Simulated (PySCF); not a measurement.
Spectra and structures to be paired. Computed with TDDFT PBE0/def2-SVPD, vertical, gas phase, core orbitals frozen in the response in PySCF. Geometries: PBE0-D3(BJ)/def2-SVP; one conformer of each isolated species. Triplets are in the Tamm–Dancoff approximation. Atoms past krypton carry core potentials; spin–orbit coupling is left out. Ions are computed without counter-ions or solvent.

A. `[SiH2](CC)[AsH][SiH3]` (C2H11AsSi2)
B. `C[S][W-](<-[C-]#[O+])(<-[C-]#[O+])(<-[C-]#[O+])(<-[C-]#[O+])<-[C-]#[O+]` ([C6H3O5SW]-)
C. `OCCF` (C2H5FO)

Lowest singlet levels (six at most, fewer where fewer were computed) with oscillator strengths:

1. 7.44 eV (f 0.013); 8.07 eV (f 0.016); 8.64 eV (f 0.061); 8.93 eV (f 0.017); 9.10 eV (f 0.037); 9.26 eV (f 0.008); T1 7.11 eV
2. 2.35 eV (f 0.002); 2.62 eV (f 0.000); 2.69 eV (f 0.005); 3.12 eV (f 0.001); 3.28 eV (f 0.010); 3.39 eV (f 0.004); T1 2.08 eV
3. 5.90 eV (f 0.019); 6.07 eV (f 0.061); 6.26 eV (f 0.041); 6.60 eV (f 0.039); 6.71 eV (f 0.005); 6.87 eV (f 0.036); T1 5.23 eV

Question: Match each spectrum to its molecule.

Answer: 1 = C, 2 = B, 3 = A.
- A: S1 at 5.90 eV, HOMO→LUMO (93%); Löwdin shares by element: HOMO arsenic 60%, silicon 22%, hydrogen 5% or more; LUMO silicon 29%, arsenic 27%, hydrogen 8% or more (atoms not listed hold the other 36%); HOMO -7.20 and LUMO -0.12 eV.
- B: S1 at 2.35 eV, HOMO→LUMO (98%); for S1 the Löwdin share of tungsten is 16% in HOMO and at most 11% in LUMO; HOMO -1.60 and LUMO 1.89 eV; point group Cs, 1 of its 6 listed states under f = 0.0005.
- C: S1 at 7.44 eV, HOMO→LUMO (86%), HOMO→LUMO+1 (12%); Löwdin shares by element: HOMO oxygen 61%, carbon 23%, hydrogen 8% or more; LUMO carbon 42%, oxygen 16%, hydrogen 10% or more (atoms not listed hold the other 32%); HOMO -8.22 and LUMO 0.67 eV.

Cost: 3 timed runs behind this (TDDFT PBE0/def2-SVPD; inputs of 9 to 16 atoms) needed 17 s to 5.4 min of wall time each, on one thread of AMD EPYC (where recorded). Some hosts were shared with other jobs.
